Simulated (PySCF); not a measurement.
## ¹⁵N chemical shifts

- GFN2-xTB geometry
- NMR shieldings at PBE0/pcSseg-1/GIAO
- run in PySCF
- averaged over atoms made equivalent by symmetry, fast rotation or ring inversion, relativity neglected, gas phase, a single conformation

Shieldings were converted by a linear fit to measured shifts: ¹⁵N: δ = -148.07 − 0.921σ (rms 6.3 ppm, 71 shifts vs CH3NO2, solution or neat liquid). Occasional misses reach two or three times the rms, and more in compound classes unlike the fitted ones.

Q: Give the ¹⁵N shifts of `CC(C)n1nncc1Cl`.

A: 
```csv
compound,environment,δ (ppm)
[CH3:1][CH:2]([CH3:3])[n:4]1[n:5][n:6][cH:7][c:8]1[Cl:9],N5: pyridine-type nitrogen of an azole,-32.1
[CH3:1][CH:2]([CH3:3])[n:4]1[n:5][n:6][cH:7][c:8]1[Cl:9],N6: pyridine-type nitrogen of an azole,-36.8
[CH3:1][CH:2]([CH3:3])[n:4]1[n:5][n:6][cH:7][c:8]1[Cl:9],N4: pyrrole-type ring nitrogen,-136.0
```

Q: Match the shifts -85.5, -120.9, -404.0 ppm to `C=CC[Si@@H](O)[SiH2]N`, `CC[C@@H]1C[C@H](C#N)C[C@@H]1F`, `[SiH3]C(=C=S)c1ccccn1`.

A: -85.5: [SiH3]C(=C=S)c1ccccn1 (pyridine-type ring nitrogen); -120.9: CC[C@@H]1C[C@H](C#N)C[C@@H]1F (nitrile nitrogen); -404.0: C=CC[Si@@H](O)[SiH2]N (nitrogen bonded to Si, 2 H).

Time and hardware: 4 timed runs behind this (PBE0/pcSseg-1 NMR shielding; inputs of 17 to 22 atoms) needed 24 to 63 s of wall time each, on one thread of various AMD EPYC and Arm Neoverse processors (where recorded). Some hosts were shared with other jobs.
